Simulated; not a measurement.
Values are calculated unless marked as measured or tabulated.
The protactinium ion Pa+, configuration [Rn] 5f1 6d1 7s2 (not the ground configuration). Level of theory: Dirac Kohn-Sham, PBEsol, spin-unpolarised, spherical densities, point nucleus; open shells fill j = l - 1/2 first (a radial shooting solver on a logarithmic mesh with Libxc functionals).

Unscreened Slater integrals over Kohn-Sham orbitals (eV). Large and small components are both included. Empty in this configuration: 5f7/2.

| integral | value |
|---|---|
| F0(6d3/2,6d3/2) | 9.0118 |
| F2(6d3/2,6d3/2) | 4.7684 |
| F0(6d3/2,7s1/2) | 7.5011 |
| G2(6d3/2,7s1/2) | 2.6749 |
| F0(6d3/2,5f5/2) | 10.942 |
| F2(6d3/2,5f5/2) | 3.9520 |
| G1(6d3/2,5f5/2) | 2.6402 |
| G3(6d3/2,5f5/2) | 1.9198 |
| F0(6d3/2,6p3/2) | 10.409 |
| F2(6d3/2,6p3/2) | 5.0533 |
| G1(6d3/2,6p3/2) | 5.7215 |
| G3(6d3/2,6p3/2) | 3.5771 |
| F0(6d3/2,5f7/2) | 10.893 |
| F2(6d3/2,5f7/2) | 4.0127 |
| G3(6d3/2,5f7/2) | 2.0072 |
| G5(6d3/2,5f7/2) | 1.4908 |
| F0(7s1/2,7s1/2) | 6.7297 |
| F0(7s1/2,5f5/2) | 8.3779 |
| G3(7s1/2,5f5/2) | 0.63541 |
| F0(7s1/2,6p3/2) | 8.1152 |
| G1(7s1/2,6p3/2) | 0.97541 |
| F0(7s1/2,5f7/2) | 8.3545 |
| G3(7s1/2,5f7/2) | 0.67010 |
| F0(5f5/2,5f5/2) | 17.182 |
| F2(5f5/2,5f5/2) | 8.4611 |
| F4(5f5/2,5f5/2) | 5.4764 |
| F0(5f5/2,6p3/2) | 14.367 |
| F2(5f5/2,6p3/2) | 6.5782 |
| G2(5f5/2,6p3/2) | 4.6140 |
| G4(5f5/2,6p3/2) | 3.3714 |
| F0(5f5/2,5f7/2) | 16.972 |
| F2(5f5/2,5f7/2) | 8.3470 |
| F4(5f5/2,5f7/2) | 5.3987 |
| G2(5f5/2,5f7/2) | 8.3391 |
| G4(5f5/2,5f7/2) | 5.3946 |
| G6(5f5/2,5f7/2) | 3.9396 |
| F0(6p3/2,6p3/2) | 13.006 |
| F2(6p3/2,6p3/2) | 7.1150 |
| F0(6p3/2,5f7/2) | 14.255 |
| F2(6p3/2,5f7/2) | 6.5976 |
| G2(6p3/2,5f7/2) | 4.7304 |
| G4(6p3/2,5f7/2) | 3.4399 |
| F0(5f7/2,5f7/2) | 16.770 |
| F2(5f7/2,5f7/2) | 8.2414 |
| F4(5f7/2,5f7/2) | 5.3278 |
| F6(5f7/2,5f7/2) | 3.8896 |

Cost: the run behind this needed 0.26 s of wall time on one thread (processor not recorded).
